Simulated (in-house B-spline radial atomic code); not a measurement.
Ionisation energies along the 64-electron series, configuration 1s2 2s2 2p6 3s2 3p6 3d10 4s2 4p6 4d10 4f14 5s2 5p1/2(2), as differences of self-consistent energies. Dirac energy differences include first-order Breit, QED and recoil terms. NIST's values go from ground level to ground level; the uncertainty of those that are theory runs from under 0.1 % in few-electron ions to several per cent in heavy many-electron ones. Computed with a B-spline radial code for spherical atoms: Dirac-Hartree-Fock, jj configuration that fills j = l - 1/2 first, finite nuclei.

For ions that NIST doesn't list, the configuration is carried over from the isoelectronic series.

A number in brackets counts the electrons of a j subshell.

```tsv
ion	configuration after	ionisation energy (eV)	IE/(q+1)² (eV)	-ε less Coulomb ΔSCF (eV)	Breit and QED recoil part (eV)	tabulated value (eV)	tabulated kind	computed minus tabulated (eV)
Np29+	[Kr] 4d10 4f14 5s2 5p1/2(1)	969.2	1.0769	0.54921	-1.6867	980	tabulated theory	-10.8
Pu30+	[Kr] 4d10 4f14 5s2 5p1/2(1)	1023.9	1.0654	0.55502	-1.8101	1030	tabulated theory	-6.1
Am31+	[Kr] 4d10 4f14 5s2 5p1/2(1)	1080.1	1.0548	0.56118	-1.9403	1090	tabulated theory	-9.9
Cm32+	[Kr] 4d10 4f14 5s2 5p1/2(1)	1137.9	1.0449	0.56766	-2.0775	1140	tabulated theory	-2.1
Bk33+	[Kr] 4d10 4f14 5s2 5p1/2(1)	1197.3	1.0357	0.57447	-2.2219	1200	tabulated theory	-2.7
Cf34+	[Kr] 4d10 4f14 5s2 5p1/2(1)	1258.3	1.0272	0.58161	-2.374	1250	tabulated theory	8.3
Es35+	[Kr] 4d10 4f14 5s2 5p1/2(1)	1321.0	1.0193	0.58908	-2.5341	1310	tabulated theory	11.0
Fm36+	[Kr] 4d10 4f14 5s2 5p1/2(1)	1385.3	1.0119	0.59688	-2.7025	1370	tabulated theory	15.3
Md37+	[Kr] 4d10 4f14 5s2 5p1/2(1)	1451.3	1.0051	0.60503	-2.8796	1430	tabulated theory	21.3
No38+	[Kr] 4d10 4f14 5s2 5p1/2(1)	1519.0	0.9987	0.61354	-3.0659	1500	tabulated theory	19.0
Lr39+	[Kr] 4d10 4f14 5s2 5p1/2(1)	1588.5	0.99281	0.6224	-3.2617	1570	tabulated theory	18.5
Rf40+	[Kr] 4d10 4f14 5s2 5p1/2(1)	1659.8	0.98736	0.63166	-3.4675	-	-	-
Db41+	[Kr] 4d10 4f14 5s2 5p1/2(1)	1732.8	0.98233	0.64131	-3.6838	-	-	-
Sg42+	[Kr] 4d10 4f14 5s2 5p1/2(1)	1807.7	0.97769	0.65137	-3.911	-	-	-
```

Time and hardware: 28 timed runs behind this took 0.61 to 1 s of wall time each (median 0.88 s), on one thread (processor not recorded).
